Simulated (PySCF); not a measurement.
B2(mu-H)2(H)4 (B2H6), SMILES B.B (of the two monomers; the molecule is their bridged dimer), neutral, multiplicity 1.

The structure is a stationary point at PBE0-D3(BJ)/def2-TZVP. The isomer is the one that the SMILES or the coordinates give; other isomers of the formula were not compared.

Calculation: PBE/def2-TZVPD (PySCF).

Symmetry labels are those of the subgroup D2h that the program uses (full group D2h).

Computed valence orbital energies around the gap with their symmetry:
```
orbital  symmetry  energy (eV)
-------  --------  -----------
HOMO−7         Ag      -177.35
HOMO−6        B1u      -177.35
HOMO−5         Ag       -16.61
HOMO−4        B1u       -11.19
HOMO−3        B3u       -10.70
HOMO−2        B2u        -9.42
HOMO−1         Ag        -9.05
HOMO          B3g        -7.81
LUMO          B2g        -1.97
LUMO+1         Ag        -0.26
LUMO+2        B1u         0.50
LUMO+3         Ag         0.68
```
